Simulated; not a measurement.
A geometry optimisation was started from the structure below. Al(Me)2F (intended: SMILES [CH3][Al]([CH3])[F]), torsions set: C2-Al1-C6-H7 = 180 deg, C6-Al1-C2-H3 = 180 deg; pre-relaxed with B3LYP (VWN5)/def2-TZVP. The geometry shown is the pre-relaxed one.

```xyz
10

Al    -0.4313     0.3177    -0.3901
C      1.3690     0.0458    -1.0887
H      1.4930     0.4683    -2.0876
H      1.6142    -1.0198    -1.1423
H      2.1193     0.5022    -0.4352
C     -1.0721    -0.2640     1.3574
H     -2.1183     0.0001     1.5229
H     -0.4813     0.1834     2.1631
H     -0.9773    -1.3486     1.4714
F     -1.5153     1.1150    -1.3710
```
Charge 0, spin multiplicity 1.

Calculation: frozen-core MP2/def2-TZVP, restricted.

After 4 energy evaluations the energy has fallen by 0.01 kcal/mol and the intended bonds are there. The end point (C2v): saddle of order 1 or more (43i, 22i cm⁻¹; values under 40i may be noise). The set torsions now read -180, -179°. The lowest imaginary mode moves mainly H4, H5, H8, H9, H3. The symmetry of the start probably held the run here.
Displaced along the imaginary mode, the structure relaxes by a further 0.02 kcal/mol and now the bonds are those of the previous point (now against before: another conformation, F–Al–C–H torsions 17/103/139° against 0/1/120/121/122°). The end point (C2): very flat minimum (lowest mode 7i cm⁻¹; its symmetry is not resolved). The set torsions now read 163, 163°.

Final geometry:
```xyz
10

Al    -0.4367     0.3219    -0.3950
C      1.3718     0.0632    -1.0742
H      1.4382     0.2118    -2.1532
H      1.7492    -0.9362    -0.8427
H      2.0623     0.7714    -0.6052
C     -1.0723    -0.2837     1.3451
H     -1.9996     0.2072     1.6450
H     -0.3274    -0.1145     2.1268
H     -1.2652    -1.3611     1.3287
F     -1.5196     1.1195    -1.3746
```

Bonds are judged by distance (1.2 times the sum of covalent radii, 1.32 for bridging hydrogen, 1.5 where pieces are held stiffly; atoms across a flat four-ring of two O, N, S or halogen bridges, and doubly bridged s-block atoms, are not joined).
